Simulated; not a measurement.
Program: an electronic-structure code.

input.yaml

```yaml
crystal:
  periodic: [false, false, false]
  atoms:
    - { symbol: Si, position_ang: [-0.401332, 0.214707, 0.112164] }
    - { symbol: H, position_ang: [-0.141329, 0.55715, 1.508543] }
    - { symbol: F, position_ang: [0.93505, -0.255825, -0.68835] }
    - { symbol: O, position_ang: [-0.979805, 1.575297, -0.609692] }
    - { symbol: H, position_ang: [-1.272048, 1.527852, -1.528248] }
    - { symbol: Cl, position_ang: [-1.778165, -1.319124, -0.146373] }
    - { symbol: O, position_ang: [0.956232, -2.016115, 1.459362] }
    - { symbol: H, position_ang: [1.557607, -1.942861, 0.70392] }
    - { symbol: H, position_ang: [0.294991, -2.65468, 1.155775] }
basis:
  gaussian: { orbitals: def2-SVP }
hamiltonian:
  xc: b3lyp
  dispersion: d4
neb:
  order_check: false
  images: 9
  f_tol: 0.5
  max_iterations: 8
  final_atoms:
    - { symbol: Si, position_ang: [-0.401332, 0.214707, 0.112164] }
    - { symbol: H, position_ang: [-0.141329, 0.55715, 1.508543] }
    - { symbol: F, position_ang: [0.93505, -0.255825, -0.68835] }
    - { symbol: O, position_ang: [-0.979805, 1.575297, -0.609692] }
    - { symbol: H, position_ang: [-1.272048, 1.527852, -1.528248] }
    - { symbol: Cl, position_ang: [-1.778165, -1.319124, -0.146373] }
    - { symbol: O, position_ang: [0.956232, -2.016115, 1.459362] }
    - { symbol: H, position_ang: [1.557607, -1.942861, 0.70392] }
    - { symbol: H, position_ang: [0.294991, -2.65468, 1.155775] }
  initial_path: idpp
```

Command:

```bash
$ dft run input.yaml --threads 2 --pin off --max-ram 3072MiB --backend cpu --events-out ev --progress --plain --runs-dir out
```

**Question.** Does this input run?

**Answer.** The input was rejected before any iteration.

```
Error: invalid value for `neb.final_atoms`: is identical to crystal.atoms — the two endpoints must differ for a path to exist
```

The B3LYP-D4/def2-SVP path search behind this (9 atoms in its input) lasted 0.06 s of wall time on 2 threads of AMD EPYC 7R43 (Zen 3). The host was shared, so the time is rough. The program was a development build.
